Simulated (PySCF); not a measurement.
In(H)2(OH)(HOMe) (CH7InO2), SMILES OC.[InH2][OH] (of its parts, which are bonded in the computed structure), neutral, multiplicity 1.

The structure is a stationary point at B3LYP-D3(BJ)/def2-SVP. The structure was generated by enumeration; whether it is a known compound was not checked. The def2 effective core potentials stand for the cores of In; spin–orbit coupling is left out.

The numbers are results of PBE/def2-TZVP run with PySCF, not measurements.

Gas-phase values at a fixed geometry.

Computed frontier levels, gap, dipole moment and polarisability:
The highest occupied level comes out as -5.96 eV. The lowest empty level is -1.21 eV and the orbital gap comes out as 4.75 eV. The dipole moment is 3.61 D and the quadrupole, principal values (traceless, Buckingham form, about the centre of nuclear charge) is -10.50, -1.49, 11.99 D·Å. The mean static polarisability is 63.8 bohr³ (9.45 Å³) and the polarisability, principal values comes out as 59.0, 62.9, 69.5 bohr³.
